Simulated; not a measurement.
Geometry (Å), basis def2-TZVPD:
```xyz
4

O      1.15230    -0.04301     0.03430
C     -0.04514     0.30991     0.00244
O     -1.09224    -0.36938    -0.03755
H     -0.20968     1.43956     0.01134
```

Output of a run of the program:

```
WARN dft: RAYON_NUM_THREADS=1 ignored (pool sized by the plan → 1); use --threads N
Functional definition: B3LYP
integrals: 0.03 GiB planned
593 factors; their error is unknown
mean field: 0.34 GiB planned
mean field evaluation 1: about -5150.2275 eV, gradient 2.1e1 eV
mean field evaluation 2: about -5148.7762 eV, gradient 3.7e1 eV
mean field evaluation 4: about -5150.9544 eV, gradient 6.3e-1 eV
mean field evaluation 8: about -5150.9630 eV, gradient 2.7e-2 eV
mean field evaluation 16: about -5150.9630 eV, gradient 1.7e-5 eV
mean field -5150.96297803 eV, -189.2943979944 hartree, gradient 1.7e-5 eV, S^2 0.000000; 0 other end points of the search recorded, 0 dependent functions left out
the calculation of the forces begins
reference -5150.96318380 eV, -189.2944055565 hartree; 12, 12 occupied and 114, 114 virtual orbitals, 593 factors
Total energy: -5150.96318380 eV, -189.2944055565 hartree
Atom 0 at     1.152302    -0.043006     0.034299 Å, force     0.078056    -0.051106     0.001731 eV/Å
Atom 1 at    -0.045142     0.309915     0.002442 Å, force    -0.031795     0.218284     0.001720 eV/Å
Atom 2 at    -1.092235    -0.369376    -0.037549 Å, force    -0.060239    -0.071215    -0.002695 eV/Å
Atom 3 at    -0.209685     1.439563     0.011345 Å, force     0.013978    -0.095962    -0.000756 eV/Å
Dipole moment:    -0.040736     0.279666     0.002204 e Å
```

Q: Write an input that produces this run.

A: One answer among several that fit: 
Input:
```yaml
crystal:
  periodic: [false, false, false]
  atoms:
    - {symbol: O, position_ang: [1.15230197, -0.04300574, 0.03429933]}
    - {symbol: C, position_ang: [-0.04514173, 0.30991463, 0.00244234]}
    - {symbol: O, position_ang: [-1.09223509, -0.36937562, -0.03754919]}
    - {symbol: H, position_ang: [-0.20968472, 1.43956304, 0.01134476]}
basis:
  gaussian:
    orbitals: def2-TZVPD
hamiltonian:
  xc: {name: B3LYP}
total_charge: -1
output: {forces: true}
```
